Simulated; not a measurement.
A set of 12 reactions (ligand exchange), with CCSD(T)/CBS values in kJ/mol:

```json
{"reaction": "`BCC(C)C` + `C[SiH](N)Cl` → `BN[SiH](C)Cl` + `CC(C)C`", "ΔE": "-136.1"}
{"reaction": "`C[N](C)[Mg][OH]` + H₂S → `[OH][Mg][SH]` + `CNC`", "ΔE": "-89.6"}
{"reaction": "`B[Se]CC` + `[SH][GaH][Cl]` → `B[S][GaH][Cl]` + `CC[SeH]`", "ΔE": "15.6"}
{"reaction": "`BO[SiH2]F` + `[NH2][GaH2]` → `B[NH][GaH2]` + `O[SiH2]F`", "ΔE": "0.3"}
{"reaction": "`C=C(F)B[SiH3]` + `C[SiH2]O` → `C[SiH2]OB[SiH3]` + `C=CF`", "ΔE": "-105.5"}
{"reaction": "`CO[Si](N)(F)[SiH3]` + `NC(O)(F)F` → `NC(F)(F)O[SiH3]` + `CO[SiH](N)F`", "ΔE": "-93.7"}
{"reaction": "`C[SiH2][NH][AlH2]` + `N[SiH2]F` → `C[SiH2]N[SiH2]F` + `[NH2][AlH2]`", "ΔE": "-1.6"}
{"reaction": "`C[SiH2]OB(N)F` + `BN[SiH3]` → `BN([SiH3])[SiH2]C` + `NB(O)F`", "ΔE": "57.0"}
{"reaction": "`[SH][Ge]([Cl])([Cl])[Cl]` + HBr → `[Cl][Ge]([Cl])([Cl])[Br]` + H₂S", "ΔE": "-23.3"}
{"reaction": "`C[SiH2][SiH2]S` + `CBN` → `CBN[SiH2]C` + `[SiH3]S`", "ΔE": "-41.8"}
{"reaction": "`[SiH3][CH2][AlH][SiH3]` + `[NH2][GeH2][OH]` → `[OH][GeH2][NH][SiH3]` + `[CH3][AlH][SiH3]`", "ΔE": "-55.1"}
{"reaction": "`C[SiH2][NH][AlH2]` + `C[SeH]` → `C[Se][AlH2]` + `C[SiH2]N`", "ΔE": "-14.1"}
```

Calculated with an electronic-structure code (gas phase, PBE0-D4/def2-TZVP geometries, no zero-point term in ΔE). CCSD(T)/CBS is the MP2 limit (def2-TZVPP, def2-QZVPP) plus CCSD(T) − MP2 in def2-TZVPP, frozen cores. This one scheme is used for every species. Functionals use def2-TZVPP. B3LYP here is the variant with VWN-RPA as its local correlation; programs differ in this. For Br, Ga, Ge, Mg, Se outer-core shells are correlated without core-valence functions, which leaves a few kJ/mol of doubt a bond. Scalar relativity is left out up to krypton. Each species was taken in one conformer, which may not be the lowest.

Question: Give the mean, mean absolute and largest difference (level minus CCSD(T)/CBS, kJ/mol) for: PBE-D4, r2SCAN-D4, B3LYP-D4, ωB97X-V, r2SCAN, PBE0, HF/def2-TZVPP, MP2/def2-TZVPP, SCS-MP2/def2-TZVPP, CCSD/def2-TZVPP, CCSD(T)/def2-TZVPP, HF/def2-QZVPP, HF/CBS(def2), CCSD/CBS(def2). (Best estimate.)

Answer: Computed: 
```json
{"level": "PBE-D4", "mean": "4.2", "mean absolute": "6.7", "largest": "27.8"}
{"level": "r2SCAN-D4", "mean": "1.4", "mean absolute": "2.5", "largest": "8.1"}
{"level": "B3LYP-D4", "mean": "0.1", "mean absolute": "2.4", "largest": "4.0"}
{"level": "ωB97X-V", "mean": "0.2", "mean absolute": "2.2", "largest": "-4.6"}
{"level": "r2SCAN", "mean": "1.5", "mean absolute": "2.8", "largest": "8.4"}
{"level": "PBE0", "mean": "2.2", "mean absolute": "5.9", "largest": "17.8"}
{"level": "HF/def2-TZVPP", "mean": "-5.2", "mean absolute": "10.4", "largest": "-23.5"}
{"level": "MP2/def2-TZVPP", "mean": "-1.8", "mean absolute": "3.0", "largest": "-7.8"}
{"level": "SCS-MP2/def2-TZVPP", "mean": "-2.1", "mean absolute": "4.3", "largest": "-11.7"}
{"level": "CCSD/def2-TZVPP", "mean": "-0.7", "mean absolute": "2.2", "largest": "5.5"}
{"level": "CCSD(T)/def2-TZVPP", "mean": "-0.1", "mean absolute": "1.7", "largest": "5.1"}
{"level": "HF/def2-QZVPP", "mean": "-5.4", "mean absolute": "11.1", "largest": "-26.0"}
{"level": "HF/CBS(def2)", "mean": "-5.4", "mean absolute": "11.2", "largest": "-26.3"}
{"level": "CCSD/CBS(def2)", "mean": "-0.5", "mean absolute": "1.6", "largest": "-3.4"}
```

The largest T1 diagnostic in the set is 0.014, for `[NH2][GaH2]` (customary mark 0.02).

CCSD(T)/CBS is a level of theory with its own doubt, and the functionals carry their triple-zeta basis error, so these figures describe this set and don't rank the functionals.

Wall times of runs on species here (2 to 16 atoms): PBE-D4/def2-TZVPP single point (46 runs), 0.2 to 14 s each on 2 to 4 threads, plus one NVIDIA H100 GPU for 3 of the runs; B3LYP-D4/def2-TZVPP single point (46 runs), 0.25 to 23 s each on 2 to 4 threads, plus one NVIDIA H100 GPU for 3 of the runs; wB97X-V/def2-TZVPP single point (46 runs), 0.45 to 32 s each on 2 to 4 threads, plus one NVIDIA H100 GPU for 3 of the runs; CCSD(T)/def2-QZVPP single point (7 runs), 6.5 to 77 s each on 2 to 4 threads, plus one NVIDIA H100 GPU for 3 of the runs; PBE0-D4/def2-TZVP relaxation (46 runs), 0.6 s to 2.5 min each on 2 to 4 threads, plus one NVIDIA H100 GPU for 4 of the runs; PBE0-D4/def2-TZVP vibrational analysis (37 runs), 2.9 s to 11 min each on 2 to 4 threads, plus one NVIDIA H100 GPU for 2 of the runs. They ran on various AMD EPYC, Arm Neoverse and Intel Xeon processors (where recorded). Some hosts and some GPUs were shared, and the program was a development build.
